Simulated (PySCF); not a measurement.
## ³³S chemical shifts

PySCF 2.14.0 with density-fitted response routines calculation with geometry from GFN2-xTB and shielding tensors at PBE0/pcSseg-1 (GIAO); non-relativistic, equivalent nuclei averaged, a single conformation, gas phase.

Shieldings were converted by a linear fit to measured shifts: ³³S: δ = 158.28 − 0.937σ (rms 33.3 ppm, 20 shifts vs sulfate, solution or neat liquid). Occasional misses reach two or three times the rms, and more in compound classes unlike the fitted ones.

Problem. Give the ³³S shifts of `C[C@H](S)C[SiH2][SiH2][SiH2]F`, `CS[SiH2][SiH2]C[C@H](F)[SiH3]`, `F[C@@H]([SiH3])CC[SiH2]S[SiH3]`.

Solution. 
| compound | environment | δ (ppm) |
| --- | --- | --- |
| C[C@H](S)C[SiH2][SiH2][SiH2]F | thiol sulfur | -320 |
| CS[SiH2][SiH2]C[C@H](F)[SiH3] | sulfur bonded to C, Si | -502 |
| F[C@@H]([SiH3])CC[SiH2]S[SiH3] | sulfur bonded to 2 Si | -632 |

Problem. Match the shifts -320, -462, -504, -636 ppm to `C[C@H](S)C[SiH2][SiH2][SiH2]F`, `F[C@H]([SiH3])C[SiH2]CS[SiH3]`, `C[C@H](F)C[SiH2][SiH2]S[SiH3]`, `CNC[Si@](N)(C#N)SC`.

Solution. -320: C[C@H](S)C[SiH2][SiH2][SiH2]F (thiol sulfur); -462: CNC[Si@](N)(C#N)SC (sulfur bonded to C, Si); -504: F[C@H]([SiH3])C[SiH2]CS[SiH3] (sulfur bonded to C, Si); -636: C[C@H](F)C[SiH2][SiH2]S[SiH3] (sulfur bonded to 2 Si).

Timing: 7 timed runs behind this (PBE0/pcSseg-1 NMR shielding; inputs of 20 to 21 atoms) needed 48 s to 3.6 min of wall time each (median 59 s), on one thread of various Arm Neoverse and Intel Xeon processors. The hosts were shared with other jobs.
